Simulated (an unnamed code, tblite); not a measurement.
Cost and result up the ladder for [In(NMe2)H3]- (C₂H₉InN⁻) (13 atoms). The state is a singlet with charge -1. Geometry: PBE0-D4/def2-SVPD.

```xyz
13

In   -1.5785    0.8343    0.6646
N     0.1803    0.1639   -0.4101
C     0.1211   -1.1436   -0.9747
C     1.4371    0.3954    0.2215
H     0.9188   -1.3035   -1.7400
H    -0.8465   -1.3131   -1.4754
H     0.2508   -1.9744   -0.2312
H     1.4848    1.4131    0.6429
H     1.6705   -0.3134    1.0598
H     2.2880    0.2972   -0.4954
H    -2.9347    0.5679   -0.4543
H    -1.2657    2.5421    1.0489
H    -1.7258   -0.1660    2.1434
```

The unnamed code on 4 threads of Arm Neoverse V1 on a shared host; xTB runs through tblite. Times are rough, summed over both states, and most runs start from the orbitals of an earlier one. PBE0-D4/def2-TZVPD serves as the yardstick here, not as an exact answer. The other state is a doublet.

In the def2 sets In takes a core potential; there is no spin–orbit coupling. The xTB rows come from tblite.

Raw xTB energies of ions are shifted by several eV.

```
                             level  functions  wall time  vertical IE (eV)  difference from PBE0-D4/def2-TZVPD (eV)                       remarks
                          GFN2-xTB         30          –              7.77                                     5.03                             –
                          GFN1-xTB         39          –              7.53                                     4.79                             –
                 PBE-D4/def2-TZVPD        248       10 s              2.71                                    -0.03  HOMO above zero (-1 singlet)
                PBE0-D4/def2-TZVPD        248       14 s              2.74                                     0.00                             –
r2SCAN-D4/def2-TZVPD (with forces)        248       20 s              2.62                                    -0.13                             –
```
